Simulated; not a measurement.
`[NH2][GeH2][CH]=[Se]` + CH₄ → `[CH3][GeH2][CH]=[Se]` + NH₃  (formal exchange of groups at a Ge–N bond)

Isolated molecules relaxed with PBE0-D4/def2-TZVP; ΔE leaves out vibrations. CBS: MP2 limit from def2 TZ/QZ plus the TZ coupled-cluster correction, frozen cores. This one scheme is used for every species. DFT in def2-TZVPP. For Ge, Se outer-core shells are correlated without core-valence functions, which leaves a few kJ/mol of doubt a bond. Scalar relativity is left out up to krypton. One conformer a species, not always the lowest.

`[NH2][GeH2][CH]=[Se]`:

Cartesian coordinates in Å:
```
N 0.981 1.315 0.338
Ge -0.024 -0.152 0.768
C -0.827 -1.030 -0.799
Se -0.605 -0.471 -2.444
H 1.759 1.092 -0.270
H 0.442 2.040 -0.118
H -1.165 0.297 1.696
H 0.886 -1.176 1.468
H -1.446 -1.915 -0.640
```

CH₄:

Cartesian coordinates in Å:
```
C 0.000 0.000 0.000
H -0.518 0.785 0.550
H 0.700 0.450 -0.703
H -0.727 -0.602 -0.546
H 0.545 -0.634 0.699
```

`[CH3][GeH2][CH]=[Se]`:

```xyz
10

C    -1.052    0.420    0.974
Ge    0.656    0.451    0.052
C     0.730   -0.965   -1.300
Se   -0.564   -2.100   -1.625
H    -1.195   -0.544    1.464
H    -1.086    1.211    1.724
H    -1.864    0.567    0.262
H     1.837    0.222    1.018
H     0.894    1.790   -0.677
H     1.643   -1.052   -1.891
```

NH₃:

Z-matrix (Å, degrees):
```
N
H 1 1.013
H 1 1.013 2 107.1
H 1 1.013 2 107.1 3 -114.5
```

```tsv
level	ΔE (kJ/mol)
PBE-D4	17.2
B2PLYP	21.9
PBE0	17.6
CCSD/def2-TZVPP	18.5
```

**Question.** What does CCSD(T)/CBS give? (Best estimate.)

**Answer.** The calculation gave: +16.6 kJ/mol. The listed levels differ from it by 0.6, 5.3, 1.0, 1.9 kJ/mol.

Largest T1 diagnostic among the species: 0.013.

In def2-TZVPP, CCSD(T) changes the Hartree–Fock value by −9.4 kJ/mol (the triples alone add −0.2 kJ/mol) and MP2 changes it by −9.3 kJ/mol.

CCSD(T)/CBS has its own doubt, a few kJ/mol and more with outer-core shells, so smaller differences from it don't rank the levels.

Wall times of runs on species here (4 to 10 atoms): PBE0-D4/def2-TZVPP single point (4 runs), 0.25 to 4.1 s each; PBE-D4/def2-TZVPP single point (4 runs), 0.3 to 3.4 s each; PBE0-D4/def2-TZVP vibrational analysis (3 runs), 1.7 to 55 s each; PBE0-D4/def2-TZVP relaxation (4 runs), 0.85 to 49 s each; CCSD(T)/def2-TZVPP single point (4 runs), 0.55 s to 4.6 min each. They ran on 2 to 4 threads of various AMD EPYC and Arm Neoverse processors (where recorded). Some hosts were shared, and the program was a development build.
